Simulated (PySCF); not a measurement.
One of the candidates below gave these computed data.

All candidates are C4H3F3O2.

| technique | computed result |
| --- | --- |
| Dipole | 1.89 D [CAM-B3LYP/def2-SVPD] |
| Polarisability | 59.9 au [CAM-B3LYP/def2-SVPD] |
| UV, strongest line | among the 8 lowest singlet transitions: S2 at 6.27 eV (198 nm, f = 0.366) [TDDFT CAM-B3LYP/def2-SVPD] |
| Rotational structure | rotational constants A, B, C: 3.326, 1.040, 0.796 GHz [GFN2-xTB] |
| UV, first state | lowest singlet excitation: 5.43 eV (228 nm, f = 0.000) [TDDFT CAM-B3LYP/def2-SVPD] |
| Triplet | lowest triplet excitation (Tamm–Dancoff): 3.81 eV [TDA CAM-B3LYP/def2-SVPD] |

The electronic properties come from PySCF, for the isolated species, density fitting. Levels stand in brackets. Geometry: GFN2-xTB, one conformer, isolated molecule.

Task: Which candidate is it?
A. `COC(=O)C(F)=C(F)F`
B. `O=C(O)/C=C/C(F)(F)F`
C. `O=C1OC[C@H]1C(F)(F)F`
D. `O=C1CO[C@@H]1C(F)(F)F`

Result: A. It is `COC(=O)C(F)=C(F)F`. Numbering: `[CH3:1][O:2][C:3](=[O:4])[C:5]([F:6])=[C:7]([F:8])[F:9]`. Its formula, C4H3F3O2, gives 2 degrees of unsaturation: 0 rings and 2 π bonds in the structure found. S1 is mainly HOMO−1→LUMO (weight 0.94); the largest Löwdin shares of the orbital it empties are 0.67 on the ester carbonyl oxygen, 0.11 on the ester single-bonded oxygen, 0.09 on the ester carbonyl carbon and 0.05 on the vinylic C–F carbon, of the orbital it fills 0.23 on the =CF2 carbon, 0.20 on the ester carbonyl carbon, 0.17 on the ester carbonyl oxygen and 0.15 on the vinylic C–F carbon. The optimised geometry has point group Cs and is an asymmetric top.

The others, at the same levels:
- `O=C1CO[C@@H]1C(F)(F)F` fails: its computed lowest singlet excitation is 4.39 eV (282 nm, f = 0.000) (against 5.43 eV), strongest line among the 8 lowest singlet transitions is S6 at 8.02 eV (155 nm, f = 0.044) (against S2 at 6.27 eV) and static isotropic polarisability is 53.7 au (against 59.9 au).
- `O=C(O)/C=C/C(F)(F)F` fails: its computed lowest singlet excitation is 4.90 eV (253 nm, f = 0.000) (against 5.43 eV), strongest line among the 8 lowest singlet transitions is S2 at 6.49 eV (191 nm, f = 0.321) (against S2 at 6.27 eV) and rotational constant A is 3.793 GHz (against 3.326 GHz).
- `O=C1OC[C@H]1C(F)(F)F` fails: its computed lowest singlet excitation is 5.95 eV (208 nm, f = 0.001) (against 5.43 eV), lowest triplet excitation (Tamm–Dancoff) is 5.44 eV (against 3.81 eV) and strongest line among the 8 lowest singlet transitions is S2 at 8.07 eV (154 nm, f = 0.074) (against S2 at 6.27 eV).

Each candidate is one conformer, not necessarily the lowest. Dipoles, sizes and rotational constants follow the conformer. The torsions of the flexible species, by atom-mapped SMILES:
- `[CH3:1][O:2][C:3](=[O:4])[C:5]([F:6])=[C:7]([F:8])[F:9]`: C1–O2–C3–O4 0°, O2–C3–C5–F6 0°
- `[O:1]=[C:2]1[CH2:3][O:4][C@@H:5]1[C:6]([F:7])([F:8])[F:9]`: O4–C5–C6–F7 -53°
- `[O:1]=[C:2]([OH:3])/[CH:4]=[CH:5]/[C:6]([F:7])([F:8])[F:9]`: O1–C2–C4–C5 0°, C4–C5–C6–F7 121°, H–O3–C2–O1 0°
- `[O:1]=[C:2]1[O:3][CH2:4][C@H:5]1[C:6]([F:7])([F:8])[F:9]`: C4–C5–C6–F7 49°

Run times: 4 timed runs behind this (TDDFT CAM-B3LYP/def2-SVPD; inputs of 12 atoms) needed 38 to 56 s of wall time each, on one thread (processor not recorded).
